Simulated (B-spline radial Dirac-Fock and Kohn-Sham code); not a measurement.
## Auger decay of the N6 hole in Db

System: atomic dubnium in the configuration [Rn] 5f14 6d3 7s2 (predicted ground configuration).

Input file task.json (cfg lists n, l and occupation; rrms is the nuclear radius in fm):

```json
{"items": [{
  "Z": 105,
  "q": 0,
  "cfg": [[1, 0, 2], [2, 0, 2], [2, 1, 6], [3, 0, 2], [3, 1, 6], [3, 2, 10], [4, 0, 2], [4, 1, 6], [4, 2, 10], [4, 3, 14], [5, 0, 2], [5, 1, 6], [5, 2, 10], [5, 3, 14], [6, 0, 2], [6, 1, 6], [6, 2, 3], [7, 0, 2]],
  "A": 268,
  "rrms": 5.9599,
  "do": ["binding", "quiet", "decay"],
  "holes": ["K", "L1", "L2", "L3", "M1", "M2", "M3", "M4", "M5", "N1", "N2", "N3", "N4", "N5", "N6", "N7"]
}]}
```

Run with: `python xray_run.py task.json out`

These are calculated numbers from a radial B-spline solver; the model is independent-particle radiative and Coulomb Auger rates from relativistic LDA hole-state orbitals, with Dirac-Fock energies. Kinetic energies are configuration averages from the vacuum level; the two-hole energies are estimated from single-hole states.

```tsv
transition	kinetic energy (eV)	width (meV)	share (%)
N6-O2O4	45.91	14.4	1.2
N6-O2O5	63.00	44.7	3.8
N6-O1O6	130.7	89.6	7.7
N6-O1O7	134.2	22.8	2.0
N6-O3O4	177.0	40.2	3.4
N6-O3O5	198.6	26.1	2.2
N6-O2O6	226.8	83.7	7.2
N6-O2O7	229.5	17.4	1.5
N6-O3O6	359.5	124	10.6
N6-O4O6	501.7	110	9.4
N6-O5O6	519.8	167	14.3
N6-O6P1	619.6	15.3	1.3
N6-O6P2	653.1	14.4	1.2
N6-O6P3	677.5	18.3	1.6
N6-O6O6	682.3	107	9.2
N6-O6O7	685.2	175	15.0
```

The listed channels hold 92 % of the non-radiative rate. Summed by principal shells, of 1.17 eV in all: NOO 91.4 %, NOP 8.0 %, NOQ 0.3 %, NNP 0.2 %.
